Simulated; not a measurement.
Results at the PBE0-D4/def2-TZVP geometry: HOMO–LUMO gap (PBE0/def2-TZVPP) 6.73 eV; HOMO–LUMO gap (PBE/def2-TZVPP) 4.82 eV; HOMO–LUMO gap (B3LYP/def2-TZVPP) 6.29 eV.

Each molecule was computed in one conformer, which needn't be the lowest.

(1) Which molecule gave them?
A. `NC[SiH2]O`
B. `BCS[SiH](F)Cl`
C. `SC1=C[Se][SiH2]1`
D. `N[C]1(F)[CH2][GeH2]1`

Results:

(1) D. The others give `BCS[SiH](F)Cl`: 7.49, 5.36, 7.05; `SC1=C[Se][SiH2]1`: 5.28, 3.35, 4.88; `NC[SiH2]O`: 7.73, 5.41, 7.20.

B3LYP here is the variant with VWN-RPA as its local correlation; programs differ in this.

Wall times of runs on species here: PBE0-D4/def2-TZVP vibrational analysis (3 runs), 2.5 to 5.2 min each. They ran on 2 to 4 threads of various Arm Neoverse and Intel Xeon processors. Shared hosts; development build.
